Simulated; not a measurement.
Question: Th56+, configuration [Ar] 3d10 4s2 4p3.75 5p0.25 (fractional occupations, a model configuration). Method: Dirac Kohn-Sham, BLYP, spin-unpolarised, spherical densities, finite nucleus; open shells fill j = l - 1/2 first; Fermi nuclear charge, rms radius 5.7848 fm; computed with a radial shooting solver on a logarithmic mesh with Libxc functionals. Some entries of the table are withheld. Estimate them.

orbital,occ.,eigenvalue (eV),<r> (bohr)
1s1/2,2,-112868.5,0.01411
2s1/2,2,-23483.62,0.05839
2p1/2,2,-22773.44,0.04739
2p3/2,4,-19330.46,0.05729
3s1/2,2,-8112.214,0.1498
3p1/2,2,-7795.922,0.1406
3p3/2,4,-6977.284,0.1574
3d3/2,4,-6482.353,0.1355
3d5/2,6,-6311.792,0.1405
4s1/2,2,-3912.835,0.2985
4p1/2,2,-3772.833,0.2932
4p3/2,1.75,-3493.895,0.3172
4d3/2,0,-3280.969,0.3028
4d5/2,0,-3222.329,0.3093
4f5/2,0,-2983.436,0.2784
4f7/2,0,-2964.704,0.2813
5s1/2,0,(1),0.5031
5p1/2,0.25,-2229.389,(2)
5p3/2,0,-2102.723,(3)
6p1/2,0,-1483.763,0.7675
6p3/2,0,-1416.347,0.8041

Answer: 
(1) 5s1/2 eigenvalue (eV): -2297.863
(2) 5p1/2 <r> (bohr): 0.5018
(3) 5p3/2 <r> (bohr): 0.5333

The run behind this took 0.15 s (wall time) on one thread of Arm Neoverse N1. The host was shared with other jobs.
